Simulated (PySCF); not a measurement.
Isomers of C7H13 (doublet state), one GFN2-xTB conformer each. Single-point energies are computed at B3LYP/pcH-1 (PySCF, gas phase, no added dispersion term), electronic only. GFN2-xTB treats the open shell by occupation alone, and not every SCF solution was tested for stability.

```
                SMILES  GFN2-xTB relative energy (kcal/mol)
      [CH2]CC(C)(C)C=C                                 24.5
CC[C@@H]1[CH]C[C@@H]1C                                  9.6
      [CH2]/C=C(/C)CCC                                  0.0
       CC[C]1CC[C@H]1C                                  4.6
          CC/[C]=C\CCC                                 25.2
         CC[C](C)C1CC1                                  7.0
```

Conformers: `[CH2:1][CH2:2][C:3]([CH3:4])([CH3:5])[CH:6]=[CH2:7]` (doublet state) with H–C1–C2–C3 -67° and 105°, C1–C2–C3–C4 180°, C2–C3–C6–C7 -120°; `[CH3:1][CH2:2][C@@H:3]1[CH:4][CH2:5][C@@H:6]1[CH3:7]` (doublet state) with C1–C2–C3–C4 -75°; `[CH2:1]/[CH:2]=[C:3](/[CH3:4])[CH2:5][CH2:6][CH3:7]` (doublet state) with H–C1–C2–C3 180° and 0°, C2–C3–C5–C6 -83°, C3–C5–C6–C7 179°; `[CH3:1][CH2:2][C:3]1[CH2:4][CH2:5][C@H:6]1[CH3:7]` (doublet state) with C1–C2–C3–C4 39°; `[CH3:1][CH2:2]/[C:3]=[CH:4]\[CH2:5][CH2:6][CH3:7]` (doublet state) with C1–C2–C3–C4 17°, C3–C4–C5–C6 -120°, C4–C5–C6–C7 -179°; `[CH3:1][CH2:2][C:3]([CH3:4])[CH:5]1[CH2:6][CH2:7]1` (doublet state) with C1–C2–C3–C4 -91°, C2–C3–C5–C6 -138°.

Problem. What does B3LYP/pcH-1 give for the same structures?

Solution. 
```tsv
SMILES	B3LYP/pcH-1 E (Eh)	B3LYP/pcH-1 (kcal/mol)	GFN2-xTB (kcal/mol)	point group
[CH2]/C=C(/C)CCC	-274.55379	0.0	0.0	C1
CC[C]1CC[C@H]1C	-274.52215	19.9	4.6	C1
CC[C](C)C1CC1	-274.52203	19.9	7.0	C1
[CH2]CC(C)(C)C=C	-274.51900	21.8	24.5	C1
CC[C@@H]1[CH]C[C@@H]1C	-274.51514	24.2	9.6	C1
CC/[C]=C\CCC	-274.51233	26.0	25.2	C1
```

Both levels put the same isomer lowest; measured from each level's own lowest isomer, the values differ by up to 15.3 kcal/mol (CC[C]1CC[C@H]1C: 4.6 against 19.9). Neighbours under 5.0 kcal/mol apart (CC[C]1CC[C@H]1C and CC[C](C)C1CC1; CC[C](C)C1CC1 and [CH2]CC(C)(C)C=C; [CH2]CC(C)(C)C=C and CC[C@@H]1[CH]C[C@@H]1C; CC[C@@H]1[CH]C[C@@H]1C and CC/[C]=C\CCC) can change places with a better method, another conformer or zero-point energy.

Timing: 6 timed runs behind this (inputs of 20 atoms) took 71 s to 2.9 min of wall time each (median 78 s), on one thread of various Arm Neoverse and Intel Xeon processors. The hosts were shared with other jobs.
